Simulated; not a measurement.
One geometry of Au(CO)(SeMe) (C₂H₃AuOSe), several levels of theory.

```yaml
crystal:
  periodic: [false, false, false]
  atoms:
    - {symbol: Au, position_ang: [0.343515, -1.129037, 1.074560]}
    - {symbol: C, position_ang: [0.725413, -0.974941, 3.091112]}
    - {symbol: O, position_ang: [0.172025, -1.338684, 4.064654]}
    - {symbol: Se, position_ang: [0.729684, -0.777372, -1.393672]}
    - {symbol: C, position_ang: [-0.354940, 0.826227, -1.673733]}
    - {symbol: H, position_ang: [-1.332393, 0.721327, -1.167052]}
    - {symbol: H, position_ang: [-0.476763, 0.988127, -2.761219]}
    - {symbol: H, position_ang: [0.193449, 1.684354, -1.234661]}
basis:
  gaussian: {orbitals: def2-TZVP, initial_orbitals: start.molden}
magnetization: {spin_polarized: true, initial_magnetization: 2}
hamiltonian: {xc: {name: BLYP}, dispersion: d4}
scf: {omitted_lower_state_checks: [starts]}
output: {orbitals: {seedname: orbitals}}
```

The file start.molden holds the orbitals of an earlier run on this structure, at another level or in another basis.

```sh
$ dft run in.yaml --threads 2 --pin off --events-out ev --progress --plain --max-ram 4352MiB
```

Output, abridged:

```
Functional definition: BLYP
1388 factors; their error is unknown
mean field evaluation 1: about -73213.2924 eV, gradient 1.2e1 eV
mean field evaluation 2: about -73213.6246 eV, gradient 3.9e-1 eV
mean field evaluation 4: about -73213.5833 eV, gradient 2.3e-1 eV
mean field evaluation 8: about -73213.5834 eV, gradient 2.6e-5 eV
mean field -73213.58339583 eV, -2690.5495638476 hartree, gradient 2.6e-5 eV, S^2 2.004370; 0 other end points of the search recorded, 0 dependent functions left out
reference -73213.58375984 eV, -2690.5495772247 hartree; 39, 37 occupied and 160, 162 virtual orbitals, 1388 factors
Total energy: -73214.01091066 eV, -2690.5652747277 hartree
Checks for a lower state left out: starts
```

It took 8 s on 2 threads of Arm Neoverse V1 on a shared host.

As the first input, with `hamiltonian: {xc: {name: LC-wPBE, parameters: {omega: 0.1/bohr}}}` (abridged; 13 s):

```
Functional definition: LC-wPBE
mean field -73200.95446623 eV, -2690.0854592448 hartree, gradient 2.0e-5 eV, S^2 2.005998
Total energy: -73200.95446638 eV, -2690.0854592505 hartree
Checks for a lower state left out: starts
```

The first input with `hamiltonian: {xc: pbe, dispersion: d4}` (abridged; 7.5 s):

```
Functional definition: PBE
mean field -73200.53882044 eV, -2690.0701845438 hartree, gradient 7.5e-5 eV, S^2 2.005293
Total energy: -73200.73714450 eV, -2690.0774728186 hartree
Checks for a lower state left out: starts
```

First input, but with `hamiltonian: {xc: r2scan, dispersion: d4}` (abridged; 17 s):

```
Functional definition: r2SCAN
mean field -73213.03325237 eV, -2690.5293464484 hartree, gradient 6.0e-5 eV, S^2 2.012811
Total energy: -73213.07878243 eV, -2690.5310196471 hartree
Checks for a lower state left out: starts
```

The first input with `hamiltonian: {xc: {name: wB97X-V}}` (abridged; 33 s):

```
Functional definition: wB97X-V
mean field -73205.15488026 eV, -2690.2398216133 hartree, gradient 5.0e-5 eV, S^2 2.014942
Total energy: -73205.15487930 eV, -2690.2398215782 hartree
Checks for a lower state left out: starts
```

Geometry: PBE-D4/def2-SVP.

In the def2 sets Au takes a core potential; there is no spin–orbit coupling. At PBE0-D4/def2-TZVP a singlet of charge 0 lies 2.56 eV below the triplet, each at its own geometry.
